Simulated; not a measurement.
A structure relaxed at PBE0-D4/def2-TZVP, charge 0, multiplicity 1:

```xyz
9

F     0.2724    2.3727   -1.5666
C     0.4872    1.1833   -1.0407
C    -0.3072    0.6171   -0.1281
Cl   -1.7093    1.4596    0.4223
B     0.0597   -0.7726    0.4007
S    -0.9714   -1.5597    1.6145
H     1.3791    0.6974   -1.4195
H     1.0399   -1.3114   -0.0128
H    -0.2502   -2.6864    1.7303
```

Problem. Give its formula and SMILES.

Solution. C2H3BClFS, `F/C=C(\Cl)BS`.

Problem. Point group (tolerance 0.08 Å, 0.16 Å for H)?

Solution. Cs.

Problem. Summarise the bond lengths by kind.

Solution. 1 × C–F 1.318 Å; 1 × C–C 1.336 Å; 1 × C–H 1.084 Å; 1 × C–Cl 1.726 Å; 1 × B–C 1.532 Å; 1 × B–S 1.777 Å; 1 × B–H 1.192 Å; 1 × H–S 1.343 Å.

Results of the Gaussian-basis code of the program.

Wall time of a run on this molecule (9 atoms): PBE0-D4/def2-TZVP relaxation, 38 s. It ran on 4 threads of Arm Neoverse V1. The host was shared with other jobs. The program was a development build.
